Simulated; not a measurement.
Values are calculated unless marked as measured or tabulated.
Pa XIV, configuration [Xe] 4f14 5d10. Code: a radial shooting solver on a logarithmic mesh with Libxc functionals. Model: scalar-relativistic Kohn-Sham, r2SCAN, spin-polarised, spherical densities, finite nucleus; meta-GGA in the generalised Kohn-Sham scheme; Fermi nuclear charge, rms radius 5.6995 fm.

X-ray form factor f0, the Fourier transform of the density (f0(0) = 78):

sin(theta)/lambda (1/angstrom)  f0 (electrons)
0.05                                    77.660
0.1                                     76.659
0.15                                    75.051
0.2                                     72.920
0.25                                    70.373
0.3                                     67.524
0.4                                     61.386
0.5                                     55.305
0.6                                     49.796
0.8                                     41.091
1                                       34.824
1.25                                    28.762
1.5                                     23.846
2                                       17.287

The run behind this took 0.26 s of wall time on one thread (processor not recorded).
